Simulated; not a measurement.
`NB(N)F` + `C[SiH2][AlH][CH2]O` → `NB(N)CO` + `C[SiH2][AlH][F]`  (redistribution)

Gas-phase electronic energies from the program, PBE0-D4/def2-TZVP geometries. CCSD(T)/CBS adds triple-zeta CCSD(T) − MP2 to the extrapolated MP2 energy (def2 sets, frozen cores). DFT in def2-TZVPP. B3LYP here is the variant with VWN-RPA as its local correlation; programs differ in this. Each species was taken in one conformer, which may not be the lowest.

`NB(N)F`:

```xyz
8

N    -0.701   -0.838   -0.640
B     0.387   -0.209   -0.004
N     0.327    1.041    0.644
F     1.574   -0.852   -0.015
H    -0.598   -1.731   -1.086
H    -1.625   -0.453   -0.692
H    -0.500    1.602    0.712
H     1.137    1.440    1.081
```

`C[SiH2][AlH][CH2]O`:

```xyz
14

C    -0.238   -1.721   -1.332
Si    0.161   -1.685    0.507
Al    0.754    0.552    1.330
C     0.028    2.154    0.426
O    -0.803    1.760   -0.663
H    -0.607   -2.703   -1.636
H    -0.995   -0.969   -1.562
H     0.650   -1.491   -1.924
H     1.235   -2.679    0.812
H    -1.037   -2.143    1.280
H     1.680    0.822    2.601
H     0.859    2.795    0.089
H    -0.529    2.761    1.159
H    -1.157    2.546   -1.087
```

`NB(N)CO`:

Cartesian coordinates in Å:
```
N 0.523 -1.411 0.110
B 0.361 -0.014 0.206
N 1.398 0.849 0.625
C -1.058 0.589 -0.185
O -1.894 -0.307 -0.919
H 1.354 -1.915 0.362
H -0.272 -1.994 -0.089
H 2.296 0.537 0.950
H 1.290 1.846 0.649
H -1.614 0.820 0.731
H -0.960 1.547 -0.718
H -1.423 -0.548 -1.721
```

`C[SiH2][AlH][F]`:

Cartesian coordinates in Å:
```
C -0.416 -1.139 -1.098
Si 0.530 0.356 -0.456
Al -0.090 0.976 1.835
F 0.639 2.313 2.483
H -0.106 -1.383 -2.116
H -1.491 -0.947 -1.107
H -0.237 -2.015 -0.469
H 0.296 1.523 -1.357
H 1.997 0.078 -0.502
H -1.121 0.237 2.787
```

| level | ΔE (kcal/mol) | difference from CCSD(T)/CBS |
| --- | --- | --- |
| PBE-D4 | -16.3 | 1.4 |
| B3LYP-D4 | -16.4 | 1.3 |
| ωB97X-V | -16.7 | 1.0 |
| ωB97M-V | -16.3 | 1.4 |
| PBE | -16.4 | 1.3 |
| PBE0 | -15.8 | 1.9 |
| SCS-MP2/def2-TZVPP | -17.8 | -0.1 |
| CCSD/def2-TZVPP | -16.8 | 0.9 |
| CCSD(T)/def2-TZVPP | -17.1 | 0.6 |
| MP2/CBS(def2) | -18.7 | -1.0 |
| CCSD(T)/CBS | -17.7 | 0 |

Largest T1 diagnostic among the species: 0.012.

In def2-TZVPP, CCSD(T) changes the Hartree–Fock value by −2.4 kcal/mol (the triples alone add −0.2 kcal/mol) and MP2 changes it by −3.4 kcal/mol.

CCSD(T)/CBS has its own doubt, a few kJ/mol and more with outer-core shells, so smaller differences from it don't rank the levels.

Wall-clock times of runs on species here (8 to 14 atoms): PBE-D4/def2-TZVPP single point (4 runs), 1.6 to 3.6 s each; B3LYP-D4/def2-TZVPP single point (4 runs), 2.1 to 9.5 s each; B97M-V/def2-TZVPP single point (3 runs), 4.1 to 13 s each; wB97M-V/def2-TZVPP single point (4 runs), 5 to 19 s each; PBE0-D4/def2-TZVP relaxation (4 runs), 10 s to 2.2 min each; CCSD(T)/def2-TZVPP single point (4 runs), 29 s to 15 min each. They ran on 2 to 4 threads of Arm Neoverse V1 (where recorded). Some hosts were shared, and the program was a development build.
